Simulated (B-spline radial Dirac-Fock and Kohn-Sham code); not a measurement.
# Electron momentum distribution of Ds⁸¹⁺: Compton profiles

System: darmstadtium as Ds⁸¹⁺, configuration 1s2 2s2 2p6 3s2 3p6 3d10 4s1 (predicted ground configuration).

Input file task.json (cfg lists n, l and occupation; rrms is the nuclear radius in fm):

```json
{"items": [{
  "Z": 110,
  "q": 81,
  "cfg": [[1, 0, 2], [2, 0, 2], [2, 1, 6], [3, 0, 2], [3, 1, 6], [3, 2, 10], [4, 0, 1]],
  "A": 282,
  "rrms": 6.0522,
  "do": ["scatter"],
  "s": [0.0, 0.05, 0.1, 0.15, 0.2, 0.25, 0.3, 0.35, 0.4, 0.45, 0.5, 0.6, 0.7, 0.8, 0.9, 1.0, 1.1, 1.2, 1.4, 1.6, 1.8, 2.0, 2.5, 3.0, 3.5, 4.0, 5.0, 6.0],
  "pz": [0, 0.1, 0.15, 0.21, 0.31, 0.46, 0.67, 0.98, 1.4, 2.1, 3.0, 4.5, 6.5, 9.5, 14.0, 20.0, 30.0, 43.0, 63.0, 93.0, 140.0],
  "hv_scatter": [1000, 2000, 8047.8, 10000, 17479.3, 30000, 200000, 500000]
}]}
```

Launch: `python xray_run.py task.json out`

Model: the impulse approximation on Dirac-Fock densities. Program: an atomic code on a B-spline grid. pz is in atomic units of momentum; subshell profiles are per electron, for a selection of subshells; open shells are spread over both j values by their weights.

| pz | J total | J 2s1/2 | J 3s1/2 | J 4s1/2 |
| --- | --- | --- | --- | --- |
| 0 | 0.6313 | 0.0198 | 0.0428 | 0.0714 |
| 0.67 | 0.6300 | 0.0198 | 0.0426 | 0.0704 |
| 0.98 | 0.6285 | 0.0198 | 0.0424 | 0.0693 |
| 1.4 | 0.6255 | 0.0198 | 0.0420 | 0.0672 |
| 2.1 | 0.6186 | 0.0197 | 0.0411 | 0.0623 |
| 3 | 0.6066 | 0.0195 | 0.0395 | 0.0542 |
| 4.5 | 0.5814 | 0.0192 | 0.0357 | 0.0389 |
| 6.5 | 0.5446 | 0.0185 | 0.0293 | 0.0217 |
| 9.5 | 0.4909 | 0.0170 | 0.0194 | 0.0109 |
| 14 | 0.4030 | 0.0143 | 0.00849 | 0.00968 |
| 20 | 0.2774 | 0.0103 | 0.00366 | 0.00407 |
| 30 | 0.1408 | 0.00492 | 0.00317 | 0.00114 |
| 43 | 0.06453 | 0.00150 | 0.00139 | 0.000699 |
| 63 | 0.02443 | 0.000468 | 0.000187 | 8.91e-05 |
| 93 | 0.009012 | 0.000422 | 9.85e-05 | 3.36e-05 |
| 140 | 0.003181 | 0.000242 | 6.35e-05 | 2.26e-05 |

J(0) = 0.6313. The 3d5/2 subshell gives the largest part, 18 %.

Mean momentum ⟨p⟩ by subshell (a.u.): 1s1/2 167, 2s1/2 59.1, 2p1/2 75.3, 2p3/2 51.4, 3s1/2 28.4, 3p1/2 33.6, 3p3/2 26.8, 3d3/2 31.8, 3d5/2 30.2, 4s1/2 17.6.

Values without a named source are computed, but for edge energies of neutral atoms, which are taken from tables.
